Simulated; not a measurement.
Reaction (formal exchange of groups at the Al–Sb bond): `[F][AlH][SbH2]` + `C=N` → `N=[CH][AlH][F]` + `[SbH3]`

Gas-phase electronic energies from the program, PBE0-D4/def2-TZVP geometries. CCSD(T)/CBS is the MP2 limit (def2-TZVPP, def2-QZVPP) plus CCSD(T) − MP2 in def2-TZVPP, frozen cores. This one scheme is used for every species. DFT in def2-TZVPP. def2 core potentials past Kr. For Sb outer-core shells are correlated without core-valence functions, which leaves a few kJ/mol of doubt a bond. Each species was taken in one conformer, which may not be the lowest.

```csv
species,LC-ωPBE energy (Eh)
`[F][AlH][SbH2]`,-584.34759
`C=N`,-94.60276
`N=[CH][AlH][F]`,-436.85853
`[SbH3]`,-242.06445
```

(1) Work out ΔE.

Largest T1 diagnostic among the species: 0.014.

Results:

(1) ΔE = (-436.85853) + (-242.06445) − (-584.34759) − (-94.60276) = 0.02737 Eh = +17.2 kcal/mol. CCSD(T)/CBS gives +18.3 kcal/mol.

From r2SCAN to r2SCAN0 (25 % exact exchange), in def2-TZVPP and without D4, ΔE moves by +1.0 kcal/mol. Leaving LDA and LC-ωPBE aside and taking each functional with its dispersion term where it has one, the values, not all of them listed here, spread over 4.4 kcal/mol, from B97M-V to PBE-QIDH.

Wall-clock times of runs on species here (4 to 7 atoms): PBE0-D4/def2-TZVPP single point (4 runs), 0.35 to 4.2 s each; PBE0-D4/def2-TZVP vibrational analysis (4 runs), 3.5 s to 2.8 min each. They ran on 2 threads of Intel Xeon Platinum 8259CL or Intel Xeon at 2.5 GHz (where recorded). Some hosts were shared, so the times are rough. The program was a development build.
